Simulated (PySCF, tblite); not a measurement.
Isomers of C4H7NPSi2 (doublet state), one GFN2-xTB conformer each. Single-point energies are computed at B3LYP/pcH-1 (PySCF, gas phase, no added dispersion term), electronic only. GFN2-xTB treats the open shell by occupation alone, and not every SCF solution was tested for stability.

```json
{"SMILES": "C#CC[Si](C#N)[SiH2]P", "GFN2-xTB relative energy (kcal/mol)": "3.0"}
{"SMILES": "C#CC[Si@H](C#N)[SiH]P", "GFN2-xTB relative energy (kcal/mol)": "1.3"}
{"SMILES": "C#CC[Si@@H](C#N)[SiH2][PH]", "GFN2-xTB relative energy (kcal/mol)": "0.0"}
```

Conformers: `[CH:1]#[C:2][CH2:3][Si:4]([C:5]#[N:6])[SiH2:7][PH2:8]` (doublet state) with C2–C3–Si4–C5 75°, C3–Si4–Si7–P8 174°, Si4–Si7–P8–H -166° and -73°; `[CH:1]#[C:2][CH2:3][Si@H:4]([C:5]#[N:6])[SiH:7][PH2:8]` (doublet state) with C2–C3–Si4–C5 79°, C3–Si4–Si7–P8 -56°, Si4–Si7–P8–H 70° and 163°; `[CH:1]#[C:2][CH2:3][Si@@H:4]([C:5]#[N:6])[SiH2:7][PH:8]` (doublet state) with C2–C3–Si4–C5 -79°, C3–Si4–Si7–P8 43°, Si4–Si7–P8–H -76°.

Question: What does B3LYP/pcH-1 give for the same structures?

Answer: 
```json
{"SMILES": "C#CC[Si@@H](C#N)[SiH2][PH]", "B3LYP/pcH-1 E (Eh)": "-1131.67646", "B3LYP/pcH-1 (kcal/mol)": "0.0", "GFN2-xTB (kcal/mol)": "0.0", "point group": "C1"}
{"SMILES": "C#CC[Si@H](C#N)[SiH]P", "B3LYP/pcH-1 E (Eh)": "-1131.66612", "B3LYP/pcH-1 (kcal/mol)": "6.5", "GFN2-xTB (kcal/mol)": "1.3", "point group": "C1"}
{"SMILES": "C#CC[Si](C#N)[SiH2]P", "B3LYP/pcH-1 E (Eh)": "-1131.66281", "B3LYP/pcH-1 (kcal/mol)": "8.6", "GFN2-xTB (kcal/mol)": "3.0", "point group": "C1"}
```

Both levels put the same isomer lowest; measured from each level's own lowest isomer, the values differ by up to 5.6 kcal/mol (C#CC[Si](C#N)[SiH2]P: 3.0 against 8.6). Neighbours under 5.0 kcal/mol apart (C#CC[Si@H](C#N)[SiH]P and C#CC[Si](C#N)[SiH2]P) can change places with a better method, another conformer or zero-point energy.

Question: What happens when harmonic zero-point energies from GFN2-xTB frequencies are added?

Answer: 
```csv
SMILES,ZPE (kcal/mol),electronic (kcal/mol),with ZPE (kcal/mol)
C#CC[Si@@H](C#N)[SiH2][PH],54.4,0.0,0.0
C#CC[Si@H](C#N)[SiH]P,55.1,6.5,7.1
C#CC[Si](C#N)[SiH2]P,55.3,8.6,9.4
```

The zero-point energies span 0.9 kcal/mol. The order is unchanged.

Question: As an exercise, what shares would exp(−E/RT) give at 2000 K from these electronic energies alone (no entropy, no degeneracies)?

Answer: RT = 3.974 kcal/mol: C#CC[Si@@H](C#N)[SiH2][PH] 76.3 %, C#CC[Si@H](C#N)[SiH]P 14.9 %, C#CC[Si](C#N)[SiH2]P 8.8 %.

Wall times with 15 atoms in the input: PySCF (3 runs), 2 to 4.4 min each. They ran on one thread of various Arm Neoverse and Intel Xeon processors. Each time covers all that its run computed. The hosts were shared with other jobs.
